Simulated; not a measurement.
Mulliken charges of C2H6AsN (`C1C[AsH]N1`) from PBE/def2-TZVPP (PBE0-D4/def2-TZVP geometry).

| atom | x (Å) | y (Å) | z (Å) | charge (e) |
| --- | --- | --- | --- | --- |
| C1 | -0.757 | -0.324 | -0.135 | -0.039 |
| C2 | 0.338 | -0.251 | 0.938 | -0.252 |
| As3 | 1.425 | 0.805 | -0.351 | 0.194 |
| N4 | -0.047 | 0.141 | -1.346 | -0.310 |
| H5 | -1.215 | -1.311 | -0.258 | 0.060 |
| H6 | -1.562 | 0.384 | 0.092 | 0.068 |
| H7 | 0.071 | 0.209 | 1.888 | 0.097 |
| H8 | 0.827 | -1.210 | 1.121 | 0.092 |
| H9 | 0.748 | 2.141 | -0.025 | -0.041 |
| H10 | 0.256 | -0.635 | -1.922 | 0.130 |

By hand: the dipole of these point charges (1 e Å = 4.8032 D).

Σ q r = (0.142, -0.126, 0.146) e Å, of length 0.239 e Å = 1.15 D.

How does the dipole of the full density compare? (Best estimate.)

Computed: (-0.001, -0.255, 0.193) e Å, 1.54 D; the point charges give 0.75 times that, at 38° from its direction.

Point charges leave out the atoms' own dipoles, such as those of lone pairs, and Mulliken's split depends on the basis, so the two needn't agree.

Wall times of runs on this molecule (10 atoms): PBE0-D4/def2-TZVPP single point, 2.7 s; PBE0-D4/def2-TZVP relaxation, 37 s; PBE0-D4/def2-TZVP vibrational analysis, 94 s. They ran on 4 threads of Arm Neoverse V1 (where recorded). Some hosts were shared, and the program was a development build.
